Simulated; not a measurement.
Total energies of RhPh(CO)4 (C₁₀H₅O₄Rh) from the program at r2SCAN-D4/def2-TZVP, gas phase (1 Eh = 27.2114 eV = 2625.5 kJ/mol). The reference geometry is relaxed at r2SCAN-D4/def2-SVP.

```
                 state                       geometry  energy (Eh)
      charge 0 singlet                      reference   -795.59442
      charge 1 doublet                      reference   -795.28613
     charge -1 doublet                      reference   -795.59201
      charge 0 triplet  relaxed at r2SCAN-D4/def2-SVP   -795.51929
free Rh atom (quartet)                              –   -110.52386
 free C atom (triplet)                              –    -37.83292
 free H atom (doublet)                              –     -0.49993
 free O atom (triplet)                              –    -75.05861
```

In the def2 sets Rh takes a core potential; there is no spin–orbit coupling.

(1) Work out the vertical ionisation energy to the doublet.

(2) Work out the vertical electron affinity, to the doublet.

(3) Give the fundamental gap IE − EA, the Mulliken electronegativity (IE + EA)/2 and the hardness (IE − EA)/2.

(4) Which of the charge 0 states is lowest, and how far above it are the others?

(5) What is the binding energy per atom against free atoms?

(1) E(charge 1 doublet) − E(charge 0 singlet) = -795.28613 − (-795.59442) = 0.30829 Eh = 8.39 eV. For comparison, −ε of the highest occupied level is 6.22 eV at this level, 2.17 eV less.

(2) E(charge 0 singlet) − E(charge -1 doublet) = -795.59442 − (-795.59201) = -0.00241 Eh = -0.07 eV; so near zero that its sign isn't settled. The basis lacks diffuse functions, which makes affinities too small.

(3) From the values in Eh: IE − EA = 0.30829 − (-0.00241) = 0.31070 Eh = 8.45 eV; (IE + EA)/2 = 4.16 eV; (IE − EA)/2 = 4.23 eV. The HOMO–LUMO gap of the same run is 4.15 eV, 4.30 eV smaller than the fundamental gap.

(4) The singlet. triplet: -795.51929 − (-795.59442) = 0.07513 Eh = 197.3 kJ/mol.

(5) Atoms: 1 × (-110.52386) + 10 × (-37.83292) + 5 × (-0.49993) + 4 × (-75.05861) = -791.58715 Eh. Binding: -791.58715 − (-795.59442) = 4.00727 Eh = 109.04 eV, or 5.45 eV for each of 20 atoms (no zero-point energy, no counterpoise term).

The restricted singlet is unstable towards broken spin symmetry in Hartree–Fock (as tested in another run); at r2SCAN-D4/def2-TZVP this wasn't settled. At r2SCAN-D4/def2-TZVP the highest occupied level of the charge -1 doublet lies above zero (up to 2.15 eV). Energy differences put its binding near zero (-0.07 eV; vertical, to the charge 0 singlet, at r2SCAN-D4/def2-TZVP), which leaves it undecided.

Run times: 4 timed runs behind this (r2SCAN-D4/def2-TZVP single point; inputs of 20 atoms) took 19 s to 2 min of wall time each, on 4 threads of Intel Xeon 6975P-C. Launch command: `dft run in.yaml --threads 4 --pin off --events-out ev --progress --plain --max-ram 9574MiB`. The hosts were shared, so the times are rough. The program was a development build.
